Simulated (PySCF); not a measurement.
Electron correlation in Po⁺ (polonium, charge +1)

[Xe] 4f14 5d10 6s1 6p3 7s1, high-spin 6S determinant (an excited configuration). Computed with PySCF 2.14 in x2c-TZVPPall with one added diffuse shell each of s, p, d, f type (12s8p7d4f, 99 functions), with scalar relativity by spin-free X2C-1e. Frozen: [Kr] 4d10 4f14; 23 electrons correlated.

```tsv
level	correlation energy (mhartree)
CCSD	-438.94
(T)	-6.39
CCSD(T)	-445.33
```

Diagnostics: T1 = 0.0052, D1 = 0.0281, largest double amplitude 0.019.

Question: Is a single reference adequate?

Answer: Yes, within this model without spin-orbit coupling: T1 lies below 0.03 and no double amplitude reaches 0.07.

This basis was not built for core-valence correlation, so the inner-shell part is incomplete.

Spin-orbit coupling is strong in this species, so the high-spin LS determinant is a model state.
